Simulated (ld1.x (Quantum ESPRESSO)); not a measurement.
# francium (Fr): TM pseudisation with LDA (PZ), fully relativistic reference atom.

The input file (ld1.x (Quantum ESPRESSO) 7.5):

```
&input
   title='Fr', zed=87., rel=2, dft='PZ', iswitch=3,
   config='[Rn] 6d0 7s1 7p0', rel_dist='average',
   nld=5, rlderiv=4.55, eminld=-4.0, emaxld=5.0, deld=0.02
 /
 &inputp
   pseudotype=2, tm=.true., lloc=-1, rcloc=2.15,
   nlcc=.true., new_core_ps=.true.,
   file_pseudopw='Fr.UPF', file_wfcaegen='ae.wfc', file_wfcncgen='nc.wfc', file_beta='beta', file_chi='chi'
 /
3
6S  1  0   2.00   0.00  2.85  2.85  0.0
6P  2  1   6.00   0.00  3.75  3.75  0.0
6D  3  2   0.00   0.00  4.20  4.20  0.0
 &test
   configts(1)='6s2 6p6 6d0 7s1 7p0'
 /
```

Command:

```bash
ld1.x < Fr.in > Fr.out
```

Resulting log (shortened: banner, matrices, multipoles, cross overlaps and the repeated all-electron block are left out):

```
[... start of the log left out ...]

      Wfc   6S  rcut= 2.884  Using Troullier-Martins method

      Wfc   6P  rcut= 3.797  Using Troullier-Martins method

      Wfc   6P  rcut= 3.797  Using Troullier-Martins method

      Wfc   6D  rcut= 4.196  Using Troullier-Martins method

      Wfc   6D  rcut= 4.196  Using Troullier-Martins method

       Warning: n=2, l=0 expected 1 nodes, found 2
       Setting wfc to zero for this iteration
       (This warning will only be printed once per wavefunction)

     ------------------- End of pseudopotential generation -------------------

 classical turning point too close to mesh           7           0          -1
 classical turning point too close to mesh           7           1           1
 classical turning point too close to mesh           7           1          -2
     Computing logarithmic derivative in   4.55107

       Warning: n=1, l=0 expected 0 nodes, found 1
       Setting wfc to zero for this iteration
       (This warning will only be printed once per wavefunction)

       Warning: n=2, l=1 expected 0 nodes, found 1
       Setting wfc to zero for this iteration
       (This warning will only be printed once per wavefunction)

 %%%%%%%%%%%%%%%%%%%%%%%%%%%%%%%%%%%%%%%%%%%%%%%%%%%%%%%%%%%%%%%%%%%%%%%%%%%%%%
     Error in routine run_pseudo (1):
     Errors in PS-KS equation
 %%%%%%%%%%%%%%%%%%%%%%%%%%%%%%%%%%%%%%%%%%%%%%%%%%%%%%%%%%%%%%%%%%%%%%%%%%%%%%

     stopping ...
```

The run stopped because the pseudo-atom solver did not find the valence states with the expected number of nodes, which is the usual sign of a ghost state.

The run took about 0.74 s on one core of a shared server CPU.
